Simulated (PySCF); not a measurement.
Mean harmonic wavenumber (cm⁻¹) of eight silicon and germanium compounds: PBE-D3(BJ) beside PBE0-D3(BJ), computed with PySCF for isolated molecules in the bases named; differences from unrounded values. The eight are the first of their class met in an unordered collection, after screening for sound electronic states; none was chosen by its value. Each level has its own optimised geometry.

| molecule | basis | PBE0-D3(BJ) |
|---|---|---|
| Ge(OH)2(SH)2 (GeH4O2S2), SMILES [SH][Ge]([SH])([OH])[OH] | def2-SVP | 979 |
| CH4ClNOSi2, SMILES Cl[Si@H]1OC=N[SiH2]1 | def2-SVP | 1002 |
| Ge(H)(Me)2(OH) (C₂H₈GeO), SMILES [CH3][GeH]([CH3])[OH] | def2-SVP | 1382 |
| FH6NOSi2, SMILES N[SiH2]O[SiH2]F | def2-SVP | 1124 |
| FH₅OSi₃, SMILES F[SiH]1[SiH2]O[SiH2]1 | def2-SVP | 941 |
| Si(Me)(OH)(NH2)2 (CH₈N₂OSi), SMILES C[Si](N)(N)O | def2-SVP | 1386 |
| C₂H₆F₂Si, SMILES C[Si@H](F)CF | def2-SVP | 1275 |
| C3H5NOSi, SMILES C1=CC=N[Si@@H]1O | def2-SVP | 1261 |

Problem. Estimate the PBE-D3(BJ) values and say how PBE-D3(BJ) differs from PBE0-D3(BJ) over the set. (The exact figures need the calculation; the answer reports its results.)

Solution. 
```
molecule                                                  PBE-D3(BJ)  difference
--------------------------------------------------------  ----------  ----------
Ge(OH)2(SH)2 (GeH4O2S2), SMILES [SH][Ge]([SH])([OH])[OH]         939         -40
CH4ClNOSi2, SMILES Cl[Si@H]1OC=N[SiH2]1                          961         -41
Ge(H)(Me)2(OH) (C₂H₈GeO), SMILES [CH3][GeH]([CH3])[OH]          1337         -45
FH6NOSi2, SMILES N[SiH2]O[SiH2]F                                1087         -37
FH₅OSi₃, SMILES F[SiH]1[SiH2]O[SiH2]1                            905         -36
Si(Me)(OH)(NH2)2 (CH₈N₂OSi), SMILES C[Si](N)(N)O                1342         -44
C₂H₆F₂Si, SMILES C[Si@H](F)CF                                   1232         -43
C3H5NOSi, SMILES C1=CC=N[Si@@H]1O                               1214         -47
```
PBE-D3(BJ) lies below PBE0-D3(BJ) in 8 and above it in 0 of the eight; the mean signed difference is -42 and the largest -47 cm⁻¹.
